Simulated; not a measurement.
`CC(N)BF` + `N[SiH2][AlH2]` → `F[BH][AlH2]` + `CC(N)[SiH2]N`  (redistribution)

Program: an electronic-structure code. Geometries: PBE0-D4/def2-TZVP. ΔE: electronic, gas phase. CBS: MP2 limit from def2 TZ/QZ plus the TZ coupled-cluster correction, frozen cores. Functionals use def2-TZVPP. Each species was taken in one conformer, which may not be the lowest.

(1) Is it downhill or uphill in electronic energy at CCSD(T)/CBS, and by how much? (Best estimate.)

(2) What do these levels give: PBE-D4, r2SCAN-D4, ωB97M-V, PBE, r2SCAN, PBE0, CCSD/def2-TZVPP, CCSD(T)/def2-TZVPP, MP2/def2-QZVPP, SCS-MP2/def2-QZVPP, MP2/CBS(def2), CCSD/CBS(def2)? (Best estimate.)

Largest T1 diagnostic among the species: 0.014.

## Answers

(1) The program gave: Uphill: ΔE = +11.6 kcal/mol.

(2) Computed: PBE-D4 12.9, r2SCAN-D4 13.0, ωB97M-V 11.1, PBE 13.6, r2SCAN 13.2, PBE0 13.8, CCSD/def2-TZVPP 11.8, CCSD(T)/def2-TZVPP 11.6, MP2/def2-QZVPP 11.1, SCS-MP2/def2-QZVPP 10.9, MP2/CBS(def2) 11.1, CCSD/CBS(def2) 11.8 kcal/mol.

The D4 term adds −1.1 kcal/mol with B3LYP and −0.6 kcal/mol with PBE0; it sums over pairs of atoms, weighted by their polarisabilities, and B3LYP, whose exchange is more repulsive, gets the larger term. In def2-TZVPP, CCSD(T) changes the Hartree–Fock value by −1.3 kcal/mol (the triples alone add −0.2 kcal/mol) and MP2 changes it by −1.7 kcal/mol.

B3LYP here is the variant with VWN-RPA as its local correlation; programs differ in this.

Wall-clock times of runs on species here (6 to 15 atoms): PBE-D4/def2-TZVPP single point (4 runs), 1.4 to 2.8 s each; CCSD(T)/def2-TZVPP single point (4 runs), 10 s to 12 min each. They ran on 2 to 4 threads of various AMD EPYC and Arm Neoverse processors. The hosts were shared, so the times are rough. The program was a development build.
